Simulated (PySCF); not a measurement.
**Ionisation energy of Ds(64+) by level of theory**

Ds(64+) [Kr] 4d10 → Ds(65+) [Kr] 4d9 [4d3/2^4 4d5/2^5, M_J = 5/2], as a difference of total energies. Calculation: PySCF 2.14, in an even-tempered Gaussian basis (15 s from 12 bohr⁻², ratio 2.8; 14 p from 16 bohr⁻², ratio 2.8; 9 d from 16 bohr⁻², ratio 2.8; 3 f from 66 bohr⁻², ratio 3); the two-component X2C-1e Hamiltonian. Correlated levels: [Ar] 3d10 frozen; the 86 highest virtual spinors dropped. "Screened" scales the spin-orbit matrix elements by Boettger's factors to mimic the two-electron term; Breit and QED terms are absent.

| method | ionisation energy (eV) |
| --- | --- |
| GHF (spin-free) | 4649.4 |
| GMP2 (spin-free) | 4649.9 |
| GHF (screened spin-orbit) | 4589.2 |
| GMP2 (screened spin-orbit) | 4589.6 |

Breit and QED terms and the two-electron picture change are absent.

The spin-free rows lack the spin-orbit shift.

For comparison: 4590 ± 24 eV (theoretical estimate listed by NIST; NIST Atomic Spectra Database, ionization energies).
